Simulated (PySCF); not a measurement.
Species: Au(SPMe3)F, C3H9AuFPS (singlet state).
SMILES: `C[P+](C)(C)[S-]->[Au][F]`

Level of theory: PBE0-D3(BJ)/def2-SVP geometry optimisation, gas phase, def2 core potentials past Kr (PySCF 2.14.0).

Masses are those of the commonest isotopes; rigid-rotor values at the optimised geometry. 

(1) Give the principal moments of inertia and the rotational constants in MHz.

(2) Classify the top.

(3) Is it planar, by Δ = Ic − Ia − Ib?

(4) Give the other two planar moments, Paa and Pbb, and the rms extents of the mass along the axes.

(5) Where do the levels up to J = 5 lie, in K?

(6) Predict some low-J microwave lines.

## Answers

(1) Ia = 211.54, Ib = 934.59, Ic = 1002.26 u·Å²; 505379 MHz·u·Å²/I gives A = 2389, B = 540.7, C = 504.2 MHz.

(2) A near-prolate asymmetric top; Ray's κ = -0.961.

(3) Not planar: Δ = Ic − Ia − Ib = -143.87 u·Å². For a rigid frame Δ = −2 Σ m c², so Σ m c² = 71.94 u·Å² lies off the ab plane: 21.22 from hydrogen and 50.72 from heavier atoms. The atom farthest from that plane is 2.36 Å away.

(4) Paa = Σ m a² = (Ib + Ic − Ia)/2 = 862.66 and Pbb = Σ m b² = (Ia + Ic − Ib)/2 = 139.60 u·Å². With the mass M = 323.98 u, the rms extents √(P/M) along a, b and c are 1.63, 0.66, 0.47 Å.

(5) Above 0(0,0), as E/k:
J = 1: 1(0,1) 0.050, 1(1,1) 0.139, 1(1,0) 0.141
J = 2: 2(0,2) 0.150, 2(1,2) 0.237, 2(1,1) 0.243, 2(2,1) 0.509, 2(2,0) 0.509
J = 3: 3(0,3) 0.301, 3(1,3) 0.385, 3(1,2) 0.396, 3(2,2) 0.659, 3(2,1) 0.659, 3(3,1) 1.107, 3(3,0) 1.107
J = 4: 4(0,4) 0.501, 4(1,4) 0.582, 4(1,3) 0.600, 4(2,3) 0.860, 4(2,2) 0.860, 4(3,2) 1.308, 4(3,1) 1.308, 4(4,1) 1.935, 4(4,0) 1.935
J = 5: 5(0,5) 0.751, 5(1,5) 0.829, 5(1,4) 0.855, 5(2,4) 1.111, 5(2,3) 1.111, 5(3,3) 1.559, 5(3,2) 1.559, 5(4,2) 2.186, 5(4,1) 2.186, 5(5,1) 2.992, 5(5,0) 2.992
The levels of one J sum to (2J + 1)J(J + 1)(A + B + C)/3.

(6) The dipole components are |μa| = 10.71 D, |μb| = 1.32 D, |μc| = 0.01 D. The squared components, which scale the intensities, stand as 1.00 : 0.02 : 0.00 (a : b : c). Some lines, for components of 0.1 D or more:

```
type  branch         J(Ka,Kc)    MHz  lower level (cm⁻¹)
   b       R  3(0,3) ← 2(1,2)   1320               0.165
   b       Q  3(1,2) ← 3(0,3)   1978               0.209
   a       R  3(1,3) ← 2(1,2)   3080               0.165
   b       R  5(0,5) ← 4(1,4)   3524               0.405
   a       R  4(3,2) ← 3(3,1)   4181               0.770
   b       R  3(1,3) ← 2(0,2)   4892               0.105
   a       R  5(3,2) ← 4(3,1)   5227               0.909
   a       R  5(2,3) ← 4(2,2)   5234               0.598
   b       Q  3(2,1) ← 3(1,2)   5493               0.275
   b       Q  2(2,1) ← 2(1,2)   5654               0.165
   b       R  3(2,1) ← 2(1,2)   8792               0.165
   b       Q  4(3,1) ← 4(2,2)   9327               0.598
   b       Q  4(3,2) ← 4(2,3)   9335               0.598
   b       Q  5(4,1) ← 5(3,2)  13064               1.083
   b       R  4(3,1) ← 3(2,2)  13514               0.458
```

Stationary, but not proved a minimum. Zero-point vibration and centrifugal distortion are left out. A rigid rotor knows nothing of internal rotation, which can split or shift real lines.

On one thread, Arm Neoverse V2 (aarch64), no GPU, on a shared host, this took 3.4 min wall and 0.72 GiB of memory at its peak. This is the geometry optimisation.
